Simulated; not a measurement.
The numbers below are computed, except where a source is named.
Species: Lv XLI. Configuration: [Kr] 4d10 4f14 5s2 5p(1/2: 1, 3/2: 4) 5d(3/2: 4, 5/2: 5) (not the ground configuration).

Code: a radial shooting solver on a logarithmic mesh with Libxc functionals. Model: Dirac Kohn-Sham, relativistic LDA (MacDonald-Vosko exchange, VWN5 correlation), spin-unpolarised, spherical densities, finite nucleus; Fermi nuclear charge, rms radius 6.12 fm (estimated from 0.836 A^(1/3) + 0.57 fm).

Energy parts (hartree):
total: -51238.8397
kinetic: 76155.9548
electron-nucleus: -140923.5029
Hartree: 14023.0675
exchange-correlation: -494.3591

Orbitals (lengths in bohr, moments of r in powers of bohr; <r^-3> diverges for s and p1/2; r(max) is where P^2 peaks):
orbital  occ.  eigenvalue (hartree)  <r^-3>    r(max)       <r^4>  small-component weight
1s1/2       2             -7730.246       -  0.004809   5.068e-08                2.24e-01
2s1/2       2             -1639.112       -   0.03246   5.903e-06                5.58e-02
2p1/2       2             -1603.991       -   0.02056   2.984e-06                5.67e-02
2p3/2       4             -1124.890   83970   0.03328  0.00001011                4.16e-02
3s1/2       2             -479.7452       -   0.09402   0.0002137                1.97e-02
3p1/2       2             -461.6572       -   0.08497   0.0001693                1.99e-02
3p3/2       4             -344.5903   23320    0.1094   0.0004053                1.54e-02
3d3/2       4             -315.5460    4249   0.08233   0.0002406                1.53e-02
3d5/2       6             -296.3229    2741   0.08819   0.0002979                1.44e-02
4s1/2       2             -173.3873       -    0.2078    0.003904                7.86e-03
4p1/2       2             -164.2913       -    0.2015    0.003689                7.82e-03
4p3/2       4             -129.9391    7094    0.2454    0.007669                6.09e-03
4d3/2       4             -115.6619    1281    0.2308    0.007035                5.87e-03
4d5/2       6             -110.2426   795.7    0.2417    0.008313                5.53e-03
4f5/2       6             -91.63614   222.1    0.1951    0.006310                5.20e-03
4f7/2       8             -89.98536   199.8    0.1997    0.006808                5.06e-03
5s1/2       2             -78.95639       -    0.4050     0.04747                3.31e-03
5p1/2       1             -74.66350       -    0.4056     0.04939                3.23e-03
5p3/2       4             -63.22655    2453    0.4781     0.09018                2.62e-03
5d3/2       4             -56.71403   429.8    0.4831     0.09999                2.44e-03
5d5/2       5             -54.91744   268.0    0.5008      0.1137                2.33e-03

The highest occupied level is 5d5/2 at -1494.4 eV. Summed over all electrons, <r^2> = 6.453 bohr^2, which gives a Langevin (diamagnetic) susceptibility term of -5.11 x 10^-6 cm^3/mol. The electron density at the nucleus is 4.922e+07 e/bohr^3. The density falls to 0.001 e/bohr^3 at r = 1.22 bohr.

Run time: the run behind this needed 0.19 s (wall time) on one thread (processor not recorded).
